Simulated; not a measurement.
Coupled-cluster diagnostics for [closo-1-(SMe)B5H4]2- (CH₇B₅S²⁻).

Geometry of the singlet (PBE-D4/def2-SVPD):

```xyz
14

B     1.281    1.394    0.456
B     1.194   -0.387    0.867
B     0.332    0.335   -0.409
B     1.131    0.786    2.052
B    -0.271    0.725    1.117
H     1.943    2.370    0.088
H     1.696   -1.515    0.861
S    -0.229    0.019   -2.158
C    -1.577   -1.223   -1.920
H    -1.178   -2.133   -1.425
H    -2.015   -1.498   -2.908
H    -2.369   -0.800   -1.267
H     1.510    1.048    3.189
H    -1.449    0.878    1.456
```

Correlated methods freeze 11 core orbitals. A multiply charged anion in the gas phase is held together partly by the finite basis. Removing one electron lowers the energy by 2.27 eV at PBE0-D4/def2-TZVPD, so it isn't bound.

(1) Estimate the CCSD(T) correlation energy, the shares of MP2 and (T), T1 and the reference's ⟨S²⟩ for: charge -2, singlet, own geometry in def2-SVPD; and the rough time on 4 threads of Intel Xeon on a shared host.

Answers

(1) 
| state | basis | correlation (eV) | MP2 share (%) | (T) share (%) | T1 | ⟨S²⟩ (pure) | wall time | remarks |
| --- | --- | --- | --- | --- | --- | --- | --- | --- |
| charge -2, singlet, own geometry | def2-SVPD | -25.019 | 89.6 | 4.9 | 0.015 | 0.00 (0.00) | 85 s | HOMO above zero |
Customary marks for T1 are 0.02 (closed shells), 0.045 (open shells) and about 0.05 (3d metals). T1 stays under 0.02 throughout.
